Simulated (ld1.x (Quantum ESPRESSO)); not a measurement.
**rubidium (Rb): what ld1.x (Quantum ESPRESSO) 7.5 does with a changed input**

Command:

```bash
ld1.x < Rb.in > Rb.out
```

Input:

```
&input
   title='Rb', zed=37., rel=2, dft='PBESOL', iswitch=3, dx=0.05,
   config='[Kr] 4d-2 5s1 5p0', rel_dist='average',
   nld=5, rlderiv=3.20, eminld=-4.0, emaxld=5.0, deld=0.02
 /
 &inputp
   pseudotype=3, lpaw=.true., tm=.true., lloc=-2, rcloc=1.65,
   nlcc=.true., new_core_ps=.true., rcore=2.05,
   which_augfun='GAUSS', rmatch_augfun=1.65,
   file_pseudopw='Rb.UPF', file_wfcaegen='ae.wfc', file_wfcncgen='nc.wfc', file_beta='beta', file_chi='chi', file_wfcusgen='us.wfc'
 /
6
4S  1  0   2.00   0.00  2.15  2.35  0.0
5S  2  0   1.00   0.00  2.15  2.35  0.0
4P  2  1   6.00   0.00  2.35  2.95  0.0
5P  3  1   0.00   0.00  2.35  2.95  0.0
4D  3  2  -2.00   0.15  1.65  2.20  0.0
4D  3  2  -2.00   2.10  1.65  2.20  0.0
 &test
   configts(1)='4s2 4p6 5s1 5p0'
 /
```

Output (end):

```

      Local pseudo, rcloc= 1.631 Estimated cut-off energy=    11.77 Ry

      Computing core charge for nlcc:

       r > 2.09 : true rho core
      Core charge pseudized with two Bessel functions
      Integrated core pseudo-charge :   0.19

     Fully relativistic calculation: |psi|^2

     Wfc 4S LC norm =  0.99984432 SC norm =  0.00015568 missing  0.00000000
     Speed at rcutus      0.387 a.u.,  v/c =  0.002826,  (v/c)^2 = -0.00000799

     Wfc 5S LC norm =  0.99998819 SC norm =  0.00001147 missing  0.00000035
     Speed at rcutus      0.236 a.u.,  v/c =  0.001721,  (v/c)^2 =  0.00000296

     Wfc 4P LC norm =  0.99988419 SC norm =  0.00011581 missing  0.00000000
     Speed at rcutus      0.216 a.u.,  v/c =  0.001579,  (v/c)^2 = -0.00000249

     Wfc 4P LC norm =  0.99988881 SC norm =  0.00011119 missing  0.00000000
     Speed at rcutus      0.213 a.u.,  v/c =  0.001553,  (v/c)^2 = -0.00000241

     Wfc 5P LC norm =  0.99999450 SC norm =  0.00000547 missing  0.00000004
     Speed at rcutus      0.123 a.u.,  v/c =  0.000901,  (v/c)^2 =  0.00000081

     Wfc 5P LC norm =  0.99999463 SC norm =  0.00000456 missing  0.00000081
     Speed at rcutus      0.114 a.u.,  v/c =  0.000829,  (v/c)^2 =  0.00000069
      Wfc-us  4S rcutus= 2.433  Estimated cut-off energy=     9.24 Ry
      Wfc-us  5S rcutus= 2.433  Estimated cut-off energy=    18.80 Ry
      Wfc-us  4P rcutus= 2.972  Estimated cut-off energy=     9.68 Ry
      Wfc-us  4P rcutus= 2.972  Estimated cut-off energy=     9.64 Ry
      Wfc-us  5P rcutus= 2.972  Estimated cut-off energy=    18.18 Ry
      Wfc-us  5P rcutus= 2.972  Estimated cut-off energy=    18.05 Ry
      Wfc-us  4D rcutus= 2.201  Estimated cut-off energy=    22.63 Ry
      Wfc-us  4D rcutus= 2.201  Estimated cut-off energy=    22.61 Ry
      Wfc-us  4D rcutus= 2.201  Estimated cut-off energy=    29.89 Ry
      l=   2 integral=    0.000006979 r(ikk)     3.629453505

 %%%%%%%%%%%%%%%%%%%%%%%%%%%%%%%%%%%%%%%%%%%%%%%%%%%%%%%%%%%%%%%%%%%%%%%%%%%%%%
     Error in routine compute_chi (1):
     chi too large beyond r_c
 %%%%%%%%%%%%%%%%%%%%%%%%%%%%%%%%%%%%%%%%%%%%%%%%%%%%%%%%%%%%%%%%%%%%%%%%%%%%%%

     stopping ...
```

This input was made by a single change from one that runs to its end. What was changed?

The change: mesh step dx=0.05. The program stops during the generation: "compute_chi: chi too large beyond r_c".

Of two timed runs behind this (1 unconverged or failed), the shorter lasted 0.06 s of wall time and the longer 3.9 s, on one thread (processor not recorded).
